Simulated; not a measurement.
Computed with an electronic-structure code on PBE0-D4/def2-TZVP structures; ΔE is electronic, products minus reactants. CCSD(T)/CBS adds triple-zeta CCSD(T) − MP2 to the extrapolated MP2 energy (def2 sets, frozen cores). This one scheme is used for every species. For Ga outer-core shells are correlated without core-valence functions, which leaves a few kJ/mol of doubt a bond. Scalar relativity is left out up to krypton. One conformer a species, not always the lowest.

Consider the formal exchange of groups at a B–Ga bond: `[F][GaH][B](S)Cl` + `C#CC` → `CC#CB(S)Cl` + `[F][GaH2]`.

`[F][GaH][B](S)Cl`:

```xyz
7

F     2.031   -0.466   -0.090
Ga    0.623   -0.005   -1.077
B    -0.987    0.200    0.241
S    -0.668   -0.100    1.960
Cl   -2.609    0.645   -0.246
H     0.969    0.112   -2.592
H     0.641   -0.387    1.804
```

`C#CC`:

Cartesian coordinates in Å:
```
C 0.042 1.238 1.165
C 0.012 0.364 0.343
C -0.024 -0.691 -0.650
H 0.069 2.012 1.894
H 0.475 -0.377 -1.570
H 0.479 -1.589 -0.283
H -1.054 -0.957 -0.898
```

`CC#CB(S)Cl`:

```xyz
10

C     0.294   -1.233    1.971
C     0.172   -0.500    0.732
C     0.077    0.114   -0.306
B    -0.052    0.879   -1.592
S    -1.507    1.894   -1.838
Cl    1.206    0.772   -2.818
H     0.734   -2.218    1.798
H     0.942   -0.693    2.667
H    -0.680   -1.366    2.447
H    -1.185    2.351   -3.060
```

`[F][GaH2]`:

Cartesian coordinates in Å:
```
F 0.059 1.317 -0.963
Ga -0.005 -0.101 0.074
H -0.959 0.054 1.293
H 0.904 -1.270 -0.404
```

```tsv
species	CCSD(T)/CBS(def2) energy (Eh)
`[F][GaH][B](S)Cl`	-2907.38627
`C#CC`	-116.49627
`CC#CB(S)Cl`	-998.94336
`[F][GaH2]`	-2024.95631
```

Task: Work out ΔE.

Result: ΔE = (-998.94336) + (-2024.95631) − (-2907.38627) − (-116.49627) = -0.01713 Eh = -45.0 kJ/mol.

Largest T1 diagnostic among the species: 0.015.

In def2-TZVPP, CCSD(T) changes the Hartree–Fock value by +16.1 kJ/mol (the triples alone add +0.8 kJ/mol) and MP2 changes it by +8.7 kJ/mol.

Wall times of runs on species here (4 to 10 atoms): PBE0-D4/def2-TZVPP single point (4 runs), 0.75 to 3.5 s each; PBE0-D4/def2-TZVP relaxation (4 runs), 4.9 to 46 s each; PBE0-D4/def2-TZVP vibrational analysis (3 runs), 21 s to 1.7 min each; CCSD(T)/def2-TZVPP single point (4 runs), 6.5 s to 3 min each. They ran on 2 to 4 threads of Arm Neoverse V1 or Arm Neoverse V2 (where recorded). Some hosts were shared, and the program was a development build.
